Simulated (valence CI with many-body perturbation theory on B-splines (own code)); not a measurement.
**Level structure of Md30+**

Method: valence CI with perturbative core correlation (CI+MBPT): three valence electrons over a frozen Dirac-Fock core [Xe] 4f14, radial functions for each j: 9 s, 9 p, 10 d, 8 f, 5 g, 3 h, 1 i, with the one-electron correlation potential Σ1, the two-electron term Σ2, the three-electron term Σ3, Breit, model QED; selected CI, second order for the rest (own B-spline code, finite nucleus).

No measured spectrum was set against this ion. As an estimate, large intervals hold to a few tenths of a per cent, small ones and those within an open d or f shell to about a per cent. Only levels of the ground parity were solved; by the run's estimate the other parity begins above the list, which can be wrong where configurations are misplaced.

Levels 1 to 19 of 19, with energies above the lowest level, (5d3/2^3) J=3/2. "Leading %" is the weight of the configuration and term that name the level; weights of strongly mixed levels are sums over their largest components and can fall short. In the jj column 3d3/2^4 stands for four electrons in 3d with j = 3/2. Lifetimes count E1, E2, E3, M1 and M2 decay at the calculated energies, and are blank where another channel may lead or the interval is too uncertain; long ones can be off by a factor of two.

| No. | Configuration | Term | J | E (cm⁻¹) | Leading % | Lifetime | g | Leading jj |
| --- | --- | --- | --- | --- | --- | --- | --- | --- |
| 1 | 5d³ | ⁴F | 3/2 | 0 | 44 |  | 0.733 | 5d3/2^3 (99 %) |
| 2 | 5d³ | ⁴F | 5/2 | 147900 | 81 | 13.3 μs | 1.060 | 5d3/2^2 5d5/2 (99 %) |
| 3 | 5d³ | ⁴P | 3/2 | 159680 | 38 | 16.9 μs | 1.177 | 5d3/2^2 5d5/2 (99 %) |
| 4 | 5d³ | ²G | 7/2 | 170640 | 50 | 3.74 ms | 1.043 | 5d3/2^2 5d5/2 (98 %) |
| 5 | 5d³ | ²H | 9/2 | 171130 | 48 |  | 1.037 | 5d3/2^2 5d5/2 (99 %) |
| 6 | 5d³ | ⁴P | 1/2 | 171340 | 57 | 44.4 μs | 1.815 | 5d3/2^2 5d5/2 (100 %) |
| 7 | 5d³ | ²D | 5/2 | 219840 | 45 | 132 μs | 1.238 | 5d3/2^2 5d5/2 (97 %) |
| 8 | 5d³ | ⁴F | 7/2 | 315330 | 68 | 7.38 μs | 1.130 | 5d3/2 5d5/2^2 (99 %) |
| 9 | 5d³ | ⁴F | 9/2 | 326360 | 50 | 12.6 μs | 1.138 | 5d3/2 5d5/2^2 (98 %) |
| 10 | 5d³ | ⁴P | 3/2 | 334770 | 40 | 6.42 μs | 1.116 | 5d3/2 5d5/2^2 (100 %) |
| 11 | 5d³ | ²P | 1/2 | 340980 | 57 | 9.68 μs | 1.516 | 5d3/2 5d5/2^2 (100 %) |
| 12 | 5d³ | ⁴P | 5/2 | 342870 | 44 | 11.8 μs | 1.312 | 5d3/2 5d5/2^2 (97 %) |
| 13 | 5d³ | ²H | 11/2 | 346860 | 100 | 31.6 μs | 1.088 | 5d3/2 5d5/2^2 (100 %) |
| 14 | 5d³ | ²D | 5/2 | 362710 | 45 | 19.9 μs | 1.090 | 5d3/2 5d5/2^2 (98 %) |
| 15 | 5d³ | ²F | 7/2 | 363880 | 77 | 24.6 μs | 1.089 | 5d3/2 5d5/2^2 (99 %) |
| 16 | 5d³ | ²D | 3/2 | 405380 | 81 | 12.6 μs | 0.877 | 5d3/2 5d5/2^2 (97 %) |
| 17 | 5d³ | ²G | 9/2 | 493300 | 49 | 6.29 μs | 1.170 | 5d5/2^3 (99 %) |
| 18 | 5d³ | ²P | 3/2 | 519890 | 43 | 5.99 μs | 1.151 | 5d5/2^3 (97 %) |
| 19 | 5d³ | ²D | 5/2 | 542100 | 59 | 5.00 μs | 1.174 | 5d5/2^3 (98 %) |

The ionisation energy to 5d² ³F2 of the next ion comes out as 921.77 eV (NIST: 920 ± 4 eV (theoretical)). All 19 levels together are meant to be complete up to 563790 cm⁻¹.

The calculation behind this took 56 s of wall time on one thread of Intel Xeon 6975P-C (Granite Rapids). The host was shared with other jobs.
